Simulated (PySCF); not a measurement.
**Finite-field polarisability of Zn(2+) (zinc, charge +2)**

[Ar] 3d10, closed-shell 1S. Computed with PySCF 2.14 in aug-cc-pVDZ-PP with ECP10MDF, with a scalar-relativistic core potential. Frozen: 3s2 3p6. Energy changes in a uniform field (μhartree):

| axis | F (au) | HF | MP2 | CCSD | CCSD(T) |
| --- | --- | --- | --- | --- | --- |
| x | 0.01 | -91.057 | -105.482 | -100.388 | -102.378 |
| x | 0.02 | -364.353 | -422.143 | -401.741 | -409.719 |

(1) Derive α along x at CCSD(T) from the two fields.

(2) And the mean polarisability at each level?

A double-zeta set is small for polarisabilities.

Answers

(1) With ΔE = −αF²/2 − γF⁴/24, α = −(16 ΔE(F) − ΔE(2F))/(6F²) = 2.047 bohr³.

(2) HF 1.821, MP2 2.109, CCSD 2.007, CCSD(T) 2.047 bohr³.
